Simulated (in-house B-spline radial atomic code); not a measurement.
Binding energies in Rf4+

NIST's tabulated ground configuration is [Rn] 5f14; each binding energy is the energy of the ion with one electron taken from that subshell, relaxed, less that of the parent. Method: Dirac-Hartree-Fock, average of configuration, Fermi nucleus of rms radius 5.95324 fm. Calculated with a B-spline radial code for spherical atoms. Energies include first-order Breit, QED and recoil terms.

```
subshell  X-ray name  binding energy (eV)   -ε (eV)  relaxation (eV)
      1s           K               156846  158109.5            118.9
      2s          L1              31023.4   31265.9             71.3
   2p3/2          L3              22917.9   23075.3             69.0
      3s          M1               8238.4    8317.6             41.6
   3p1/2          M2               7777.5    7858.9             43.6
   3p3/2          M3               6077.4    6134.3             38.5
   3d5/2          M5               5062.1    5112.8             41.3
   4p3/2          N3               1625.6    1648.2             18.6
   4d3/2          N4               1288.5    1310.0             19.1
   4d5/2          N5               1206.5    1226.3             18.4
   4f5/2          N6                761.5     781.3             19.7
   4f7/2          N7                738.9     757.8             19.3
      5s          O1                592.5     604.1              9.0
   5p1/2          O2                499.5     510.6              8.7
   5p3/2          O3                375.2     383.0              7.0
   5d3/2          O4                238.4     244.8              6.1
   5d5/2          O5                219.9     225.6              5.7
      6s          P1                  127     129.1              1.6
   6p1/2          P2                95.22     97.02             1.39
   6p3/2          P3                72.73     73.62             0.78
   5f5/2           -                64.12     67.63             3.66
   5f7/2           -                61.22     64.42             3.42
```

Relaxation = -ε minus the binding energy without Breit, QED and recoil terms.

Emission lines follow as differences of binding energies, with λ = 12398.42 eV·Å / E:

```tsv
line	holes	energy (eV)	wavelength (Å)
K-L3	1s → 2p3/2	133928.1	0.092575
K-M3	1s → 3p3/2	150768.6	0.082235
L3-M5	2p3/2 → 3d5/2	17855.8	0.69436
L1-M3	2s → 3p3/2	24946.0	0.49701
L3-M1	2p3/2 → 3s	14679.5	0.84461
M5-N7	3d5/2 → 4f7/2	4323.2	2.8679
```

Task: What screening constant σ does Moseley's law, E = (3/4)·13.6057 eV·(Z - σ)², need for K-L3?

Result: σ = -10.56.

Moseley's non-relativistic formula needs a falling, then negative, screening constant for heavy elements, because relativity binds the 1s electron more strongly than the formula allows.

Task: What does it cost to remove both a 3p1/2 and a 5s electron?

Result: 8402.4 eV, which is 32.32 eV more than the two single binding energies together.

Task: What does it cost to remove both a 5s and a 5p3/2 electron?

Result: 990.41 eV, which is 22.67 eV more than the two single binding energies together.

Run times: 40 timed runs behind this took 1.4 to 1.9 s of wall time each (median 1.7 s), on one thread (processor not recorded).
